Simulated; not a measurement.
Cl2Zn, singlet, geometry from GFN2-xTB, held fixed. It is strongly bent, whereas the free ZnCl2 molecule is linear, so the energy isn't that of the true minimum.

Here is a job for the program.
Input:
```yaml
crystal:
  periodic: [false, false, false]
  atoms:
    - {symbol: Zn, position_ang: [0.10825094, 0.38059368, 0.21210131]}
    - {symbol: Cl, position_ang: [1.30904056, -0.00597581, -1.49586408]}
    - {symbol: Cl, position_ang: [-1.50007163, -0.66566009, 1.12156766]}
basis:
  gaussian:
    orbitals: pcseg-1.json
hamiltonian:
  xc: pbe0
magnetization: {spin_polarized: true}
```
The basis file holds pcseg-1 in the JSON format of the Basis Set Exchange.

### Question
What total energy does PBE0/pcseg-1 give?

### Answer
-2699.105106 Ha

### Question
Predict the number of basis functions from PBE0/pcseg-1.

### Answer
67
